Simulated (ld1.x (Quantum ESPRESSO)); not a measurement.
Gd (Z = 64): variants of one TM potential

Base potential:

* Element: Gd (Z = 64)
* Generator: ld1.x (Quantum ESPRESSO) 7.5
* Type: norm-conserving Troullier–Martins (Kleinman–Bylander form)
* Functional: PBE
* Relativity: scalar-relativistic
* Frozen core: [Kr] 4d10 5s2
* Valence charge: 16
* Reference configuration: 4f7 5p6 5d1 6s2 6p0
* Partial waves: 5p (bound): rc 1.60 bohr; 5d (bound): rc 2.10 bohr; 4f (bound): rc 1.15 bohr; 6s (bound): rc 2.85 bohr
* Local potential: the s channel
* Core correction: none

All-electron outer shells of the reference configuration (PBE, scalar-relativistic, ld1.x):

```
shell  level (eV)  outermost node (bohr)  outermost maximum (bohr)
   4d     -147.72                   0.27                      0.56
   5s      -49.74                   0.65                      1.20
   5p      -27.26                   0.70                      1.35
   4f       -8.70                      –                      0.56
   6s       -4.13                   1.60                      3.37
   5d       -2.53                   0.79                      1.95
   6p       -1.33                   1.93                      4.55
```

Cutoffs, loose and tight: the cutoffs (Ry, on a coarse ladder) from which the occupation-weighted sum of valence levels, in a spherical-Bessel basis at the reference potential, stays within 10 and 1 mRy of its value at 400 Ry. They do not see the model core or the augmentation charge, which bear on the density cutoff. Test errors are all-electron minus pseudo excitation energies from the reference, over the configurations 4f7 5p6 5d1 6s1 6p0; 4f7 5p6 5d1 6s0 6p0; 4f7 5p6 5d0 6s0 6p0; 4f7 5p6 5d1 6s1.5 6p0; 4f7 5p6 5d2 6s0 6p0; 4f8 5p6 5d0 6s1 6p0; 4f6 5p6 5d2 6s2 6p0. A dash means not determined; rows that change the core or the reference have their own tests.

A true bound ghost makes a file unfit for plane-wave use even where its test errors are small: the radial tests pick states by their node count and pass the ghost by. Where a test does run into it, the solver fails or the error is huge.

On the changes marked as counting shells twice: ld1.x takes every shell without a wave as core, so the model core holds the marked electrons as well and exchange and correlation see them twice. This cancels in the reference configuration, but the file is broken for other ones, and its errors say nothing about a proper core correction.

```tsv
change	outcome	cutoff, loose	cutoff, tight	bound ghosts	largest test error (meV)
base	generated	260 Ry	over 300 Ry	none	-1196
wave 5d (bound): rc 2.10 bohr becomes 5d (bound): rc 3.08 bohr	generated	260 Ry	over 300 Ry	none	-1214
all radii scaled by about 0.90 (s 2.56, p 1.44, d 1.88, f 1.04 bohr)	failed: run_pseudo: Errors in PS-KS equation	–	–	–	–
reference 4f7 5p6 5d1 6s0 6p0	generated	260 Ry	over 300 Ry	none	-1287
core [Kr] 4d10, valence charge 18; reference 4f7 5s2 5p6 5d1 6s2 6p0; waves now 5s (bound): rc 1.30 bohr; 5p (bound): rc 2.00 bohr; 5d (bound): rc 3.10 bohr; 4f (bound): rc 0.90 bohr; local potential the f channel; core correction Bessel-smoothed model core inside 0.95 bohr (6s counted twice)	generated	over 300 Ry	over 300 Ry	s, p, d	-726 over the solved tests; 3 of 7 tests not solved or not reliable
wave 5p (bound): rc 1.60 bohr becomes 5p (bound): rc 1.30 bohr	generated	260 Ry	over 300 Ry	none	-1195
type PAW; waves now 6s (bound): rcut 2.50, rcutus 2.85 bohr; 6s channel at 4.15 Ry: rcut 2.50, rcutus 2.85 bohr; 5p (bound): rc 1.60 bohr; 6p (bound): rc 1.60 bohr; 5d (bound): rcut 1.85, rcutus 2.10 bohr; 5d channel at 1.5 Ry: rcut 1.85, rcutus 2.10 bohr; 4f (bound): rcut 1.00, rcutus 1.15 bohr; 4f channel at 2.95 Ry: rcut 1.00, rcutus 1.15 bohr; local potential all-electron potential smoothed inside 2.30 bohr (lloc = -1); core correction a·sin(br)/r model core, default radius (ld1.x builds one for every PAW set, though the input has nlcc=.false.); augmentation PSQ, radius 0.90 bohr	failed: invmat: error in DGETRF	–	–	–	–
```

Timing: 7 timed runs behind this (2 unconverged or failed) lasted 0.15 to 4.3 s of wall time each (median 1.9 s), on one thread (processor not recorded).
